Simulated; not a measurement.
## Nudged elastic band run: CH7BFN

Input:

```yaml
crystal:
  periodic: [false, false, false]
  atoms:
    - { symbol: B, position_ang: [0.089398, 0.127259, 0.192477] }
    - { symbol: F, position_ang: [0.196341, -0.614308, 1.36597] }
    - { symbol: C, position_ang: [1.372616, 0.069529, -0.747718] }
    - { symbol: H, position_ang: [1.499838, -0.952669, -1.15045] }
    - { symbol: H, position_ang: [1.312128, 0.741265, -1.627673] }
    - { symbol: H, position_ang: [2.313243, 0.308159, -0.20575] }
    - { symbol: H, position_ang: [-0.9978, -0.004019, -0.377381] }
    - { symbol: "N", position_ang: [0.01768, 1.668185, 0.7691] }
    - { symbol: H, position_ang: [0.90761, 1.901298, 1.239983] }
    - { symbol: H, position_ang: [-0.147843, 2.351159, 0.015867] }
    - { symbol: H, position_ang: [-0.741614, 1.742542, 1.462677] }
basis:
  gaussian: { orbitals: "6-31G*" }
hamiltonian:
  xc: lda
neb:
  order_check: false
  images: 7
  f_tol: 0.03
  max_iterations: 60
  final_atoms:
    - { symbol: B, position_ang: [0.07866396, 0.71371615, -0.32701334] }
    - { symbol: F, position_ang: [-0.1404186, -0.47638155, 1.78512136] }
    - { symbol: C, position_ang: [1.41801258, 0.05969257, -0.76294584] }
    - { symbol: H, position_ang: [1.37003295, -1.03861456, -0.6525841] }
    - { symbol: H, position_ang: [1.5898611, 0.25239387, -1.84105305] }
    - { symbol: H, position_ang: [2.30455795, 0.42414724, -0.20970827] }
    - { symbol: H, position_ang: [-0.99830616, 0.38639837, -0.76513641] }
    - { symbol: "N", position_ang: [0.08012228, 1.83243146, 0.55240786] }
    - { symbol: H, position_ang: [0.95325429, 2.29145278, 0.82811132] }
    - { symbol: H, position_ang: [-0.74930377, 2.41009086, 0.70384857] }
    - { symbol: H, position_ang: [-0.0848796, 0.48307281, 1.62605392] }
  initial_path:
    images:
      - { positions_ang: [[0.089398, 0.127259, 0.192477], [0.196341, -0.614308, 1.36597], [1.372616, 0.069529, -0.747718], [1.499838, -0.952669, -1.15045], [1.312128, 0.741265, -1.627673], [2.313243, 0.308159, -0.20575], [-0.9978, -0.004019, -0.377381], [0.01768, 1.668185, 0.7691], [0.90761, 1.901298, 1.239983], [-0.147843, 2.351159, 0.015867], [-0.741614, 1.742542, 1.462677]] }
      - { positions_ang: [[0.0621756, 0.10044196, 0.13768253], [0.14106857, -0.47179128, 1.43499128], [1.37146128, 0.0544178, -0.766625], [1.5415332, -0.97431062, -1.12110823], [1.29656236, 0.695493, -1.66593267], [2.27281132, 0.3562773, -0.20674159], [-1.01026256, 0.01545364, -0.43886313], [0.0417873, 1.68780641, 0.73280409], [0.80849546, 1.90576908, 1.3278678], [-0.16245331, 2.40423696, 0.01919543], [-0.54158222, 1.56460575, 1.48383151]] }
      - { positions_ang: [[0.03495321, 0.07362493, 0.08288806], [0.08579615, -0.32927455, 1.50401257], [1.37030656, 0.0393066, -0.78553201], [1.5832284, -0.99595224, -1.09176647], [1.28099673, 0.64972099, -1.70419235], [2.23237964, 0.40439559, -0.20773319], [-1.02272512, 0.03492628, -0.50034527], [0.0658946, 1.70742782, 0.69650817], [0.70938092, 1.91024017, 1.41575259], [-0.17706363, 2.45731491, 0.02252386], [-0.34155045, 1.3866695, 1.50498602]] }
      - { positions_ang: [[0.00773081, 0.04680789, 0.0280936], [0.03052372, -0.18675783, 1.57303385], [1.36915184, 0.0241954, -0.80443901], [1.6249236, -1.01759386, -1.0624247], [1.26543109, 0.60394899, -1.74245202], [2.19194795, 0.45251389, -0.20872478], [-1.03518769, 0.05439892, -0.5618274], [0.0900019, 1.72704923, 0.66021226], [0.61026638, 1.91471125, 1.50363739], [-0.19167394, 2.51039287, 0.02585228], [-0.14151867, 1.20873325, 1.52614053]] }
      - { positions_ang: [[-0.01949159, 0.01999086, -0.02670087], [-0.0247487, -0.04424111, 1.64205514], [1.36799712, 0.0090842, -0.82334602], [1.66661879, -1.03923548, -1.03308294], [1.24986546, 0.55817699, -1.78071169], [2.15151627, 0.50063219, -0.20971638], [-1.04765025, 0.07387156, -0.62330953], [0.1141092, 1.74667064, 0.62391634], [0.51115184, 1.91918233, 1.59152219], [-0.20628425, 2.56347082, 0.02918071], [0.05851311, 1.030797, 1.54729504]] }
      - { positions_ang: [[0.0050473, 0.19342218, -0.10177899], [-0.05366618, -0.15227622, 1.67782169], [1.38050099, 0.0217363, -0.80824597], [1.59247233, -1.03908025, -0.93795823], [1.33486437, 0.48173121, -1.79579703], [2.18977669, 0.48151095, -0.20971435], [-1.03531423, 0.15200326, -0.65876625], [0.10561247, 1.76811084, 0.60603922], [0.62167745, 2.01224994, 1.40066947], [-0.34203913, 2.52512583, 0.19784767], [0.02266493, 0.89386595, 1.56698476]] }
      - { positions_ang: [[0.02958619, 0.3668535, -0.17685711], [-0.08258365, -0.26031133, 1.71358825], [1.39300485, 0.03438839, -0.79314593], [1.51832587, -1.03892502, -0.84283352], [1.41986328, 0.40528543, -1.81088237], [2.22803711, 0.46238971, -0.20971233], [-1.0229782, 0.23013497, -0.69422297], [0.09711574, 1.78955105, 0.5881621], [0.73220307, 2.10531756, 1.20981675], [-0.47779401, 2.48678084, 0.36651464], [-0.01318325, 0.75693491, 1.58667448]] }
      - { positions_ang: [[0.05412507, 0.54028482, -0.25193523], [-0.11150113, -0.36834644, 1.74935481], [1.40550872, 0.04704048, -0.77804588], [1.44417941, -1.03876979, -0.74770881], [1.50486219, 0.32883965, -1.82596771], [2.26629753, 0.44326847, -0.2097103], [-1.01064218, 0.30826667, -0.72967969], [0.08861901, 1.81099126, 0.57028498], [0.84272868, 2.19838517, 1.01896403], [-0.61354889, 2.44843585, 0.5351816], [-0.04903142, 0.62000386, 1.6063642]] }
      - { positions_ang: [[0.07866396, 0.71371615, -0.32701334], [-0.1404186, -0.47638155, 1.78512136], [1.41801258, 0.05969257, -0.76294584], [1.37003295, -1.03861456, -0.6525841], [1.5898611, 0.25239387, -1.84105305], [2.30455795, 0.42414724, -0.20970827], [-0.99830616, 0.38639837, -0.76513641], [0.08012228, 1.83243146, 0.55240786], [0.95325429, 2.29145278, 0.82811132], [-0.74930377, 2.41009086, 0.70384857], [-0.0848796, 0.48307281, 1.62605392]] }
```

Launched with:

```bash
$ dft run input.yaml --threads 1 --pin off --max-ram 2048MiB --backend cpu --events-out ev --progress --plain --runs-dir out
```

Output, in part (warnings, iteration lines, the closing report on the highest movable image, with atoms numbered from 0):

```
NEB end point (image 0): max|allowed force component| = 3.759e-3 eV/Å (the criterion of neb.relax_end_points is 1.000e-2)
NEB end point (image 8): max|allowed force component| = 7.973e-3 eV/Å (the criterion of neb.relax_end_points is 1.000e-2)
NEB iter   1: max|band force component| = 6.588e0 eV/Å  barrier→ = 5.1897 eV  barrier← = 4.0078 eV  Δτ_max = 0.1974 Å  (236 SCF iters)
NEB iter   2: max|band force component| = 2.679e0 eV/Å  barrier→ = 2.7741 eV  barrier← = 1.5922 eV  Δτ_max = 0.1982 Å  (230 SCF iters)
NEB iter   3: max|band force component| = 1.884e0 eV/Å  barrier→ = 1.7367 eV  barrier← = 0.5548 eV  Δτ_max = 0.1960 Å  (202 SCF iters)
NEB iter   4: max|band force component| = 1.624e0 eV/Å  barrier→ = 1.1985 eV  barrier← = 0.0166 eV  Δτ_max = 0.1962 Å  (200 SCF iters)
NEB iter   5: max|band force component| = 1.547e0 eV/Å  barrier→ = 1.1963 eV  barrier← = 0.0144 eV  Δτ_max = 0.2000 Å  (203 SCF iters)
NEB iter   6: max|band force component| = 1.518e0 eV/Å  barrier→ = 1.1953 eV  barrier← = 0.0134 eV  Δτ_max = 0.1989 Å  (208 SCF iters)
NEB iter   7: max|band force component| = 1.332e0 eV/Å  barrier→ = 1.1940 eV  barrier← = 0.0121 eV  Δτ_max = 0.1073 Å  (198 SCF iters)
NEB iter   8: max|band force component| = 6.827e-1 eV/Å  barrier→ = 1.1915 eV  barrier← = 0.0096 eV  Δτ_max = 0.0646 Å  (199 SCF iters)
NEB iter   9: max|band force component| = 2.516e-1 eV/Å  barrier→ = 1.1898 eV  barrier← = 0.0079 eV  CI = image 7  Δτ_max = 0.1757 Å  (198 SCF iters)
NEB iter  10: max|band force component| = 5.621e-1 eV/Å  barrier→ = 1.2009 eV  barrier← = 0.0190 eV  CI = image 7  Δτ_max = 0.0558 Å  (215 SCF iters)
NEB iter  11: max|band force component| = 9.303e-1 eV/Å  barrier→ = 1.2087 eV  barrier← = 0.0268 eV  CI = image 7  Δτ_max = 0.0277 Å  (198 SCF iters)
NEB iter  12: max|band force component| = 9.915e-2 eV/Å  barrier→ = 1.1979 eV  barrier← = 0.0160 eV  CI = image 7  Δτ_max = 0.0111 Å  (189 SCF iters)
NEB iter  13: max|band force component| = 4.297e-2 eV/Å  barrier→ = 1.1975 eV  barrier← = 0.0156 eV  CI = image 7  Δτ_max = 0.0098 Å  (182 SCF iters)
NEB iter  14: max|band force component| = 2.147e-2 eV/Å  barrier→ = 1.1973 eV  barrier← = 0.0154 eV  CI = image 7  Δτ_max = 0.0000 Å  (370 SCF iters)
Total energy: -5986.37512287 eV, -219.9952280546 hartree
Atom 0 at     0.056064     0.590047    -0.193931 Å, force     0.000366     0.001922    -0.000562 eV/Å
Atom 1 at    -0.106119    -0.400593     1.586342 Å, force     0.000598    -0.002853    -0.006671 eV/Å
Atom 2 at     1.408370     0.031562    -0.728508 Å, force    -0.001154    -0.003172     0.001518 eV/Å
Atom 3 at     1.401953    -1.069204    -0.811042 Å, force     0.000993    -0.000068    -0.001156 eV/Å
Atom 4 at     1.578463     0.420759    -1.753076 Å, force    -0.000751     0.002976     0.002979 eV/Å
Atom 5 at     2.282786     0.324715    -0.115626 Å, force     0.000237    -0.001227     0.002298 eV/Å
Atom 6 at    -1.016924     0.285615    -0.658173 Å, force    -0.000160    -0.001991     0.007658 eV/Å
Atom 7 at     0.071126     1.808017     0.609655 Å, force    -0.000197    -0.010494     0.004768 eV/Å
Atom 8 at     0.949760     2.321173     0.726037 Å, force     0.002207     0.002330    -0.001970 eV/Å
Atom 9 at    -0.747208     2.419587     0.637264 Å, force    -0.002623     0.004657    -0.000854 eV/Å
Atom 10 at    -0.056674     0.606721     1.638160 Å, force     0.000484     0.007919    -0.008007 eV/Å
Dipole moment:     0.105946     0.632590     0.042792 e Å
```

The run converged. A vibrational analysis at the climbing image gives one clearly imaginary mode, 175i cm⁻¹: a first-order saddle point. The orbitals stay closed-shell, which can raise the energy where a bond breaks towards radicals; this wasn't checked here.

Final band (atoms are numbered from 1 in the order of the input):

```json
{"image": "0", "path coordinate (Å)": "0.00", "energy (eV)": "0.00", "B1–F2 (Å)": "1.39", "N8–H11 (Å)": "1.03", "F2–H11 (Å)": "2.54"}
{"image": "1", "path coordinate (Å)": "0.40", "energy (eV)": "0.01", "B1–F2 (Å)": "1.39", "N8–H11 (Å)": "1.03", "F2–H11 (Å)": "2.41"}
{"image": "2", "path coordinate (Å)": "0.79", "energy (eV)": "0.03", "B1–F2 (Å)": "1.40", "N8–H11 (Å)": "1.03", "F2–H11 (Å)": "2.29"}
{"image": "3", "path coordinate (Å)": "1.19", "energy (eV)": "0.06", "B1–F2 (Å)": "1.40", "N8–H11 (Å)": "1.03", "F2–H11 (Å)": "2.21"}
{"image": "4", "path coordinate (Å)": "1.58", "energy (eV)": "0.09", "B1–F2 (Å)": "1.40", "N8–H11 (Å)": "1.03", "F2–H11 (Å)": "2.07"}
{"image": "5", "path coordinate (Å)": "1.98", "energy (eV)": "0.27", "B1–F2 (Å)": "1.46", "N8–H11 (Å)": "1.06", "F2–H11 (Å)": "1.66"}
{"image": "6", "path coordinate (Å)": "2.38", "energy (eV)": "0.94", "B1–F2 (Å)": "1.68", "N8–H11 (Å)": "1.26", "F2–H11 (Å)": "1.23"}
{"image": "7", "path coordinate (Å)": "2.77", "energy (eV)": "1.20", "B1–F2 (Å)": "2.04", "N8–H11 (Å)": "1.59", "F2–H11 (Å)": "1.01"}
{"image": "8", "path coordinate (Å)": "3.24", "energy (eV)": "1.18", "B1–F2 (Å)": "2.43", "N8–H11 (Å)": "1.73", "F2–H11 (Å)": "0.97"}
```

Time of the run: 2.5 min on 1 thread of Arm Neoverse V1, with other jobs on the host, peak memory 0.1 GiB.
